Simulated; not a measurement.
Rn III, configuration [Hg] 6p4.

Method: Dirac Kohn-Sham, LDA (Slater exchange, Perdew-Wang correlation), spin-unpolarised, spherical densities, point nucleus; open shells are shared between the two j in proportion to 2j + 1; computed with a radial shooting solver on a logarithmic mesh with Libxc functionals.

Energy parts (eV):
total: -642401.07
kinetic: 762374.77
electron-nucleus: -1636648.01
Hartree: 243064.69
exchange-correlation: -11192.52

Orbitals (lengths in bohr, moments of r in powers of bohr; <r^-3> diverges for s and p1/2; r(90%) holds 90 % of the orbital's charge):
orbital     occ.  eigenvalue (eV)  r(90%)  <r^-3>      <r>
1s1/2          2        -98400.62  0.0277       -  0.01504
2s1/2          2        -17918.34  0.0984       -  0.06252
2p1/2          2        -17241.21  0.0858       -  0.05104
2p3/2          4        -14492.35  0.0982   27690  0.06047
3s1/2          2        -4408.352   0.240       -   0.1626
3p1/2          2        -4101.382   0.231       -   0.1533
3p3/2          4        -3479.747   0.255    6666   0.1704
3d3/2          4        -2981.325   0.229    1178   0.1475
3d5/2          6        -2851.134   0.236   940.1   0.1527
4s1/2          2        -1065.149   0.511       -   0.3566
4p1/2          2        -930.0484   0.517       -   0.3564
4p3/2          4        -773.5269   0.567    1688   0.3919
4d3/2          4        -554.9022   0.584   274.8   0.3926
4d5/2          6        -525.7495   0.599   213.8   0.4036
4f5/2          6        -240.0366   0.635   49.68   0.4044
4f7/2          8        -232.9904   0.644   46.86   0.4102
5s1/2          2        -220.9521    1.09       -   0.7687
5p1/2          2        -171.8696    1.16       -   0.8104
5p3/2          4        -138.8653    1.28   352.6   0.8951
5d3/2          4         -68.6081    1.56   43.05    1.055
5d5/2          6         -64.1374    1.61   32.85    1.089
6s1/2          2         -40.7042    2.58       -    1.806
6p1/2    1.33333         -28.4596    3.00       -    2.071
6p3/2    2.66667         -24.0013    3.35   46.65    2.315

The highest occupied level is 6p3/2 at -24.001 eV. Summed over all electrons, <r^2> = 55.84 bohr^2, which gives a Langevin (diamagnetic) susceptibility term of -44.2 x 10^-6 cm^3/mol. The density falls to 0.001 e/bohr^3 at r = 4.01 bohr.

Run time: the calculation behind this took 0.21 s of wall time on one thread (processor not recorded).
